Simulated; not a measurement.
Gd V, configuration [Xe] 4f6.

Calculated with a radial shooting solver on a logarithmic mesh with Libxc functionals: scalar-relativistic Kohn-Sham, BLYP, spin-polarised, spherical densities, point nucleus; open shells are filled with parallel spins first (spin-orbit coupling, left out, can overturn this in heavy ions).

Energy parts (Ry):
| part | energy |
|---|---|
| total | -22538.4106 |
| kinetic | 24205.6256 |
| electron-nucleus | -54779.5765 |
| Hartree | 8531.8444 |
| exchange-correlation | -496.3041 |

Orbitals (lengths in bohr, moments of r in powers of bohr):
| orbital | occ. | eigenvalue (Ry) | <1/r> | <r^2> |
|---|---|---|---|---|
| 1s down | 1 | -3686.413 | 71.67 | 0.0006547 |
| 1s up | 1 | -3686.413 | 71.67 | 0.0006547 |
| 2s up | 1 | -611.5035 | 16.62 | 0.01027 |
| 2s down | 1 | -611.4997 | 16.62 | 0.01027 |
| 2p up | 3 | -544.5330 | 15.52 | 0.008281 |
| 2p down | 3 | -544.5304 | 15.52 | 0.008281 |
| 3s up | 1 | -138.3121 | 6.096 | 0.06830 |
| 3s down | 1 | -138.1336 | 6.102 | 0.06819 |
| 3p up | 3 | -117.5711 | 5.730 | 0.06850 |
| 3p down | 3 | -117.3936 | 5.736 | 0.06836 |
| 3d up | 5 | -90.17309 | 5.437 | 0.05757 |
| 3d down | 5 | -90.03643 | 5.443 | 0.05741 |
| 4s up | 1 | -30.71499 | 2.576 | 0.3437 |
| 4s down | 1 | -30.29893 | 2.575 | 0.3439 |
| 4p up | 3 | -23.86266 | 2.370 | 0.3872 |
| 4p down | 3 | -23.45221 | 2.368 | 0.3878 |
| 4d up | 5 | -14.38345 | 2.094 | 0.4628 |
| 4d down | 5 | -13.98219 | 2.090 | 0.4653 |
| 5s up | 1 | -6.76143 | 1.035 | 1.852 |
| 5s down | 1 | -6.57218 | 1.018 | 1.901 |
| 5p up | 3 | -4.97998 | 0.8955 | 2.413 |
| 5p down | 3 | -4.83871 | 0.8777 | 2.493 |
| 4f up | 6 | -4.06286 | 1.601 | 0.7889 |
| 4f down | 0 | -3.70105 | 1.572 | 0.8471 |
| 5d up | 0 | -2.77259 | 0.6568 | 4.341 |
| 5d down | 0 | -2.70348 | 0.6395 | 4.532 |
| 6s up | 0 | -2.39650 | 0.4528 | 8.972 |
| 6s down | 0 | -2.36434 | 0.4483 | 9.166 |
| 6p up | 0 | -1.92038 | 0.3963 | 11.78 |

The highest occupied level is 4f up at -55.278 eV. Spin moment in Bohr magnetons: 6. The density falls to 0.001 e/bohr^3 at r = 3.11 bohr.

The run behind this took 0.22 s of wall time on one thread (processor not recorded).
